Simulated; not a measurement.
Input (PBE0/def2-TZVPD):

Input:
```yaml
crystal:
  periodic: [false, false, false]
  atoms:
    - {symbol: Pb, position_ang: [-0.00000000, -0.00000000, -0.75131942]}
    - {symbol: Br, position_ang: [0.00000000, 0.00000000, 1.76023406]}
basis:
  gaussian:
    orbitals: def2-TZVPD
hamiltonian:
  xc: {name: PBE0}
magnetization: {spin_polarized: true, initial_magnetization: 1}
```

Output:

```
Functional definition: PBE0
integrals: 0.04 GiB planned
943 factors; their error is unknown
mean field: 0.59 GiB planned
mean field evaluation 1: about -75286.8189 eV, gradient 8.6e0 eV
mean field evaluation 2: about -75286.0482 eV, gradient 1.5e1 eV
mean field evaluation 4: about -75287.4110 eV, gradient 3.2e-1 eV
mean field evaluation 8: about -75287.7705 eV, gradient 7.6e-2 eV
mean field evaluation 16: about -75287.7705 eV, gradient 2.8e-5 eV
mean field -75287.77050204 eV, -2766.7745340663 hartree, gradient 2.8e-5 eV, S^2 0.752849; 1 other end points of the search recorded, 0 dependent functions left out
reference -75287.77053566 eV, -2766.7745353018 hartree; 29, 28 occupied and 84, 85 virtual orbitals, 943 factors
Total energy: -75287.77053566 eV, -2766.7745353018 hartree
```
